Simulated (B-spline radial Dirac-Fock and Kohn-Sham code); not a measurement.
Electron momentum distribution of Es⁸⁸⁺: Compton profiles

System: Es⁸⁸⁺ in the configuration [Ne] 3s1.

Method: the impulse approximation on relativistic Hartree-Fock (Dirac-Fock) wave functions, averaged over the configuration. Computed with a B-spline atomic structure program. pz is in atomic units of momentum; subshell profiles are per electron, for a selection of subshells; open shells are spread over both j values by their weights.

| pz | J total | J 2s1/2 | J 2p3/2 | J 3s1/2 |
| --- | --- | --- | --- | --- |
| 5 | 0.1695 | 0.0221 | 0.0137 | 0.0355 |
| 7 | 0.1588 | 0.0209 | 0.0136 | 0.0273 |
| 10 | 0.1421 | 0.0186 | 0.0135 | 0.0161 |
| 15 | 0.1194 | 0.0141 | 0.0128 | 0.00608 |
| 20 | 0.1021 | 0.00969 | 0.0116 | 0.00428 |
| 30 | 0.06930 | 0.00362 | 0.00799 | 0.00335 |
| 40 | 0.04297 | 0.00122 | 0.00469 | 0.00127 |
| 60 | 0.01775 | 0.000565 | 0.00132 | 0.000161 |
| 100 | 0.005140 | 0.000391 | 0.000120 | 0.000113 |

Question: What is the peak value J(0), and which subshell contributes most to it?

Answer: J(0) = 0.1835. The 2p3/2 subshell gives the largest part, 30 %.

Mean momentum ⟨p⟩ by subshell (a.u.): 1s1/2 130, 2s1/2 46.6, 2p1/2 59.7, 2p3/2 45.9, 3s1/2 25.0.
